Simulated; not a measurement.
Input:

Input:
```yaml
crystal:
  periodic: [false, false, false]
  atoms:
    - {symbol: Mo, position_ang: [-0.00000000, -0.00000000, -0.26259173]}
    - {symbol: O, position_ang: [0.00000000, 0.00000000, 1.37860660]}
basis:
  gaussian:
    orbitals: def2-TZVP
hamiltonian:
  xc: {name: HF}
magnetization: {spin_polarized: true, initial_magnetization: 2}
relax: {f_tol: 0.003, max_steps: 100}
```

Problem. Predict the final energy.

Solution. -142.37234 Eh (unrestricted HF/def2-TZVP, with the def2 core potential on Mo). The basis has 71 functions. This is the triplet that the input sets; the ground state of MoO is a quintet.

The determinant is spin-contaminated: <S^2> is 2.95 against 2.00 for a pure triplet. It also breaks the molecule's axial symmetry: the dipole has a component of 0.88 D perpendicular to the bond.
